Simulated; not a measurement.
The hassium ion Hs+ inside a hard spherical wall (all orbitals vanish at R), configuration held at [Rn] 5f14 6d5 7s2 and not refilled when levels cross. All-electron calculation, scalar-relativistic Kohn-Sham, PBE, spin-unpolarised, spherical densities, point nucleus. Program: a radial shooting solver on a logarithmic mesh with Libxc functionals. Eigenvalues in eV, with the zero of energy where the potential of the charges vanishes at infinity; a dash marks a level that is unbound or too diffuse for the functional's potential to be trusted. A positive occupied level is held by the wall or, in an anion where self-interaction has pushed it up, behind a barrier. The pressure on the wall is -dE/dV.

R (bohr)  E (hartree)  kinetic (hartree)    e(6p)    e(5f)    e(7s)    e(6d)  e(7p, empty)  e(7d, empty)  pressure (GPa)
free      -42624.6173          55473.630  -56.918  -52.869  -15.790  -14.088        -7.175             -               0
20        -42624.6173          55473.630  -56.918  -52.869  -15.790  -14.088        -7.175             -        < 0.0001
8         -42624.6170          55473.635  -56.900  -52.850  -15.775  -14.072        -7.040        -0.383          0.0217
7         -42624.6153          55473.656  -56.832  -52.780  -15.716  -14.011        -6.764         1.052           0.172
6         -42624.6054          55473.756  -56.553  -52.486  -15.461  -13.763        -5.954         3.912            1.35
5         -42624.5504          55474.191  -55.556  -51.418  -14.435  -12.854        -3.536        10.112            10.7
4         -42624.2474          55476.031  -52.430  -47.962  -10.416   -9.758         4.222        25.366            93.1
3.5       -42623.7308          55478.719  -49.062  -44.117   -4.914   -6.009        13.838        41.422             301
3         -42622.3923          55485.139  -43.101  -37.204    7.148    1.444        33.388        70.537            1110
2.5       -42618.4937          55502.746  -31.009  -23.650   36.415   18.018        76.612        128.44            4930
1.5       -42544.5106          55787.086   111.12   88.670   384.36   209.64        506.61        624.40          261000

Timing: 11 timed runs behind this took 0.21 to 0.25 s of wall time each (median 0.23 s), on one thread (processor not recorded).
